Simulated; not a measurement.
A set of 12 reactions (redistribution), with CCSD(T)/CBS values in kJ/mol:

| reaction | ΔE |
| --- | --- |
| `[TeH][SiH]1BC1` + `O[Si](F)([SiH3])Cl` → `[SiH3][SiH]1BC1` + `O[Si](F)(Cl)[TeH]` | -1.3 |
| `[Cl][Ge]([Cl])([Cl])[c]1ccccc1` + `NB(F)F` → `[NH2][Ge]([Cl])([Cl])[Cl]` + `FB(F)c1ccccc1` | 76.1 |
| `N[Si](F)(F)Br` + `[NH]=[V]([F])([Cl])[Cl]` → `F[Si](F)(F)Br` + `[NH]=[V]([NH2])([Cl])[Cl]` | -40.6 |
| `C=C[SiH2]N[SiH3]` + `O[SiH2]/C=C\[SiH2]O` → `C=C[SiH2]N[SiH2]O` + `O[SiH2]/C=C/[SiH3]` | -14.8 |
| `F[SiH2][S][GeH3]` + `CB/C=C/[SiH3]` → `F[SiH2]/C=C/[SiH3]` + `CB[S][GeH3]` | -7.4 |
| `OCO[SiH2][SiH3]` + `O[SiH2]B(O)F` → `OB(F)[SiH2][SiH3]` + `OCO[SiH2]O` | -56.1 |
| `[SiH3][O][InH][Cl]` + `C[NH][AlH][O][SiH3]` → `[SiH3][O][InH][O][SiH3]` + `C[NH][AlH][Cl]` | 57.9 |
| `C[Si](N)(Cl)Br` + `OCC[SiH3]` → `C[Si](N)(O)Cl` + `[SiH3]CCBr` | -48.8 |
| `F[SiH2][S][GeH3]` + `N[SiH2][CH2][AlH2]` → `[AlH2][CH2][GeH3]` + `N[SiH2]S[SiH2]F` | -7.7 |
| `OCO[SiH2][SiH3]` + `N[SiH2][CH2][AlH2]` → `[AlH2][CH2][SiH2][SiH3]` + `N[SiH2]OCO` | -36.0 |
| `N[SiH2]/C=C/[SiH3]` + `N[Si](F)(Cl)Cl` → `N[SiH2][Si](N)(Cl)Cl` + `F/C=C/[SiH3]` | 222.6 |
| `[SiH3][N]([SiH3])[AlH][SH]` + `CB[Se]C` → `CB[Se][AlH][SH]` + `CN([SiH3])[SiH3]` | 22.1 |

Gas-phase electronic energies from the program, PBE0-D4/def2-TZVP geometries. CCSD(T)/CBS is the MP2 limit (def2-TZVPP, def2-QZVPP) plus CCSD(T) − MP2 in def2-TZVPP, frozen cores. Double bonds are as drawn, so ΔE can hold a change between cis and trans. DFT in def2-TZVPP. B3LYP here is the variant with VWN-RPA as its local correlation; programs differ in this. Elements past krypton have def2 core potentials. For Br, Ge, In, Se, Te, V outer-core shells are correlated without core-valence functions, which leaves a few kJ/mol of doubt a bond. Scalar relativity is left out up to krypton. One conformer a species, not always the lowest. Close contacts that the SMILES don't draw, and that count in the energies: H···Al 1.94 Å in `CB[Se][AlH][SH]`.

**Question.** Give the mean, mean absolute and largest difference (level minus CCSD(T)/CBS, kJ/mol) for: PBE-D4, r2SCAN-D4, PBE0-D4, ωB97M-V, B2PLYP, PBE, r2SCAN, PBE0, B3LYP, HF/def2-TZVPP, SCS-MP2/def2-TZVPP, CCSD/def2-TZVPP, HF/def2-QZVPP, MP2/def2-QZVPP. (Best estimate.)

**Answer.** Computed: 
```json
{"level": "PBE-D4", "mean": "-1.5", "mean absolute": "7.6", "largest": "-39.3"}
{"level": "r2SCAN-D4", "mean": "-0.2", "mean absolute": "4.9", "largest": "19.8"}
{"level": "PBE0-D4", "mean": "-0.4", "mean absolute": "6.3", "largest": "-26.2"}
{"level": "ωB97M-V", "mean": "1.5", "mean absolute": "3.5", "largest": "16.8"}
{"level": "B2PLYP", "mean": "2.0", "mean absolute": "4.0", "largest": "8.2"}
{"level": "PBE", "mean": "-1.3", "mean absolute": "7.9", "largest": "-38.0"}
{"level": "r2SCAN", "mean": "-0.2", "mean absolute": "5.0", "largest": "20.0"}
{"level": "PBE0", "mean": "-0.2", "mean absolute": "6.5", "largest": "-24.6"}
{"level": "B3LYP", "mean": "3.1", "mean absolute": "7.1", "largest": "18.2"}
{"level": "HF/def2-TZVPP", "mean": "7.1", "mean absolute": "9.9", "largest": "21.2"}
{"level": "SCS-MP2/def2-TZVPP", "mean": "0.6", "mean absolute": "3.9", "largest": "-12.6"}
{"level": "CCSD/def2-TZVPP", "mean": "1.5", "mean absolute": "2.9", "largest": "7.0"}
{"level": "HF/def2-QZVPP", "mean": "7.3", "mean absolute": "10.6", "largest": "21.6"}
{"level": "MP2/def2-QZVPP", "mean": "-0.7", "mean absolute": "3.8", "largest": "-21.2"}
```

The largest T1 diagnostic in the set is 0.031, for `[NH]=[V]([F])([Cl])[Cl]` (customary mark 0.02).

CCSD(T)/CBS is a level of theory with its own doubt, and the functionals carry their triple-zeta basis error, so these figures describe this set and don't rank the functionals.

Wall-clock times of runs on species here (5 to 15 atoms): PBE-D4/def2-TZVPP single point (45 runs), 1.1 to 17 s each on 2 to 4 threads, plus one NVIDIA H100 GPU for 5 of the runs; r2SCAN-D4/def2-TZVPP single point (45 runs), 1.9 to 30 s each on 2 to 4 threads, plus one NVIDIA H100 GPU for 5 of the runs; B97M-V/def2-TZVPP single point (35 runs), 2.6 to 22 s each on 2 to 4 threads, plus one NVIDIA H100 GPU for 3 of the runs; MP2/def2-QZVPP single point (45 runs), 6.5 to 89 s each on 2 to 4 threads, plus one NVIDIA H100 GPU for 6 of the runs; PBE0-D4/def2-TZVP relaxation (45 runs), 11 s to 2.4 min each on 2 to 4 threads, plus one NVIDIA H100 GPU for 6 of the runs; PBE0-D4/def2-TZVP vibrational analysis (35 runs), 47 s to 8 min each on 2 to 4 threads, plus one NVIDIA H100 GPU for 4 of the runs. They ran on various AMD EPYC, Arm Neoverse and Intel Xeon processors (where recorded). Some hosts and some GPUs were shared, so the times are rough. The program was a development build.
